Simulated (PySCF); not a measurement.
# [Hg(mal)]+ at several levels of theory

Computed with PySCF 2.14.0 (density fitting, no spin-orbit coupling) at the geometry relaxed with PBE0:

```xyz
9
[Hg(mal)]+ (singlet)
Hg    0.0000    0.0000   -0.4951
O     1.6220    0.0000    0.9017
O    -1.6220    0.0000    0.9017
C     1.2700    0.0000    2.1328
C    -1.2700    0.0000    2.1328
C     0.0000    0.0000    2.7170
H     2.1398    0.0000    2.8160
H    -2.1398    0.0000    2.8160
H     0.0000    0.0000    3.8089
```

| level | basis | state | HOMO (eV) | gap (eV) | charge on Hg1 (e) | dipole about the centre of mass (D) | largest force component (eV/Å) |
| --- | --- | --- | --- | --- | --- | --- | --- |
| PBE0 | Hg def2-SVP with ECP60, O def2-SVP, C def2-SVP, H def2-SVP | singlet | -12.31 | 2.29 | 1.06 | 1.84 | 0.01 |
| PBE0 | Hg def2-TZVP with ECP60, O def2-TZVP, C def2-TZVP, H def2-TZVP | singlet | -12.29 | 2.28 | 1.08 | 1.95 | 0.51 |

Charges are Mulliken's, which hang on the basis. The relaxation used the grid (50, 194), these runs (75, 302) or, all-electron (x2c bases, spin-free X2C Hamiltonian), (99, 590).

Problem. A further run in the first row's basis gives HOMO (eV) -12.12, gap (eV) 1.83, charge on Hg1 (e) 1.01, dipole about the centre of mass (D) 2.12, largest force component (eV/Å) 0.42. Which level was it?
A. B3LYP
B. PBE

Solution. A. The others give HOMO -11.40 eV (PBE).

In the first row's basis the gap widens with exact exchange: 0.7 eV for PBE (none); 1.8 to 2.3 eV for B3LYP, PBE0 (a fixed share).

Small gap, closed shell not tested for a spin-broken solution: PBE, B3LYP.

Time and hardware: 4 timed runs behind this (inputs of 9 atoms) needed 5.4 to 18 s of wall time each, on 2 threads of Arm Neoverse V2. The hosts were shared, so the times are rough.
